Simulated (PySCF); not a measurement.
Structure problem from calculated spectra and properties.

Formula: C4H9ClGe.

| Quantity | Value |
| --- | --- |
| Dipole | 2.38 D [CAM-B3LYP/def2-SVPD] |
| Valence photoelectron | vertical ionisation energy: 9.74 eV [ΔSCF CAM-B3LYP/def2-SVPD] |
| UV, strongest line | among the 10 lowest singlet transitions: S3 at 7.06 eV (175 nm, f = 0.227) [TDDFT CAM-B3LYP/def2-SVPD] |
| UV, first state | lowest singlet excitation: 6.58 eV (188 nm, f = 0.021) [TDDFT CAM-B3LYP/def2-SVPD] |
| XPS | Cl2p3/2 205.7, C1s 290.1, C1s 290.4, C1s 290.4, C1s 291.5, Cl1s 2828.3 eV [ΔSCF SCAN, pcX-2 on the ionised atom, pcseg-1 elsewhere, spin-free X2C, 2p3/2 from a spin–orbit splitting computed afterwards within the 2p shell] |
| Triplet | lowest triplet excitation (Tamm–Dancoff): 4.27 eV [TDA CAM-B3LYP/def2-SVPD] |
| Rotational structure | rotational constants A, B, C: 2.868, 1.218, 0.937 GHz [PBE0-D3(BJ)/def2-SVP] |
| 13C NMR | chemical shifts (computed TMS as zero) by class: 133.3 (1 C), 130.0 (1 C), 36.5 (1 C), -7.8 (1 C) ppm [GIAO KT2/pcSseg-1] |
| Polarisability | 93.4 au [CAM-B3LYP/def2-SVPD] |
| NMR, other nuclei | isotropic shieldings of nuclei other than C and H, by class: 904 (1 Cl), 1404 (1 Ge) ppm [GIAO KT2/pcSseg-1] |

Gas-phase values; electronic properties from PySCF, density fitting. Levels stand in brackets. The structure is a single PBE0-D3(BJ)/def2-SVP conformer in the gas phase; no vibrational or solvent corrections. Relativistic effects, spin–orbit coupling among them, are left out (core-ionisation runs apart) although an element past zinc is present. NMR values are class means; diastereotopic atoms form classes of their own.

Question: Propose a structure and show how it fits.

Answer: Numbering: `[CH2:1]=[CH:2][Ge@H:3]([CH3:4])[CH2:5][Cl:6]`. 4 carbons fall into 4 classes; from least to most shielded: alkene CH carbon [C2] (133.3 ppm), terminal =CH2 carbon [C1] (130.0 ppm), sp3 C–Cl carbon [C5] (36.5 ppm), sp3 carbon bound to germanium [C4] (-7.8 ppm). The other shieldings belong to: 904 ppm, alkyl chlorine [Cl6]; 1404 ppm, germanium bonded to 3 C and H [Ge3]. The core levels belong to: Cl2p3/2 205.7 eV, alkyl chlorine [Cl6]; C1s 290.1 eV, alkene CH carbon [C2]; C1s 290.4 eV, sp3 carbon bound to germanium [C4]; C1s 290.4 eV, terminal =CH2 carbon [C1]; C1s 291.5 eV, sp3 C–Cl carbon [C5]; Cl1s 2828.3 eV, alkyl chlorine [Cl6]. No core level of Ge was computed. The first electron is taken from the HOMO, whose largest Löwdin shares are 0.30 on the alkyl chlorine, 0.18 on the sp3 C–Cl carbon, 0.15 on the terminal =CH2 carbon and 0.14 on the alkene CH carbon. The optimised geometry has point group C1 and is an asymmetric top. Structure: `C=[CH][Ge@@H]([CH2]Cl)[CH3]`. Computed isomers that give other values at the same levels: `C/C(=C\Cl)[CH2][GeH3]` (rotational constant A: 4.651 GHz; this holds for the one conformer computed). The assignments are read from this structure; whether some other isomer fits the data as well wasn't checked. The mirror image fits equally. NMR values of atoms bound to Ge lack the spin–orbit term that these neighbours bring.

Shape of the structure used: `[CH2:1]=[CH:2][Ge@H:3]([CH3:4])[CH2:5][Cl:6]`: C1–C2–Ge3–C4 -5°, C2–Ge3–C5–Cl6 -58°.

Cost: 5 timed runs behind this (inputs of 15 atoms) needed 26 s to 3.7 min of wall time each (median 61 s), on one thread of Arm Neoverse V1 (where recorded). For example: KT2/pcSseg-1 NMR shielding, 26 s; PBE0-D3(BJ)/def2-SVP geometry optimisation (2 runs), 61 s to 1.7 min each; TDDFT CAM-B3LYP/def2-SVPD, 3.7 min. Each time covers all that its run computed. Some hosts were shared, so the times are rough.
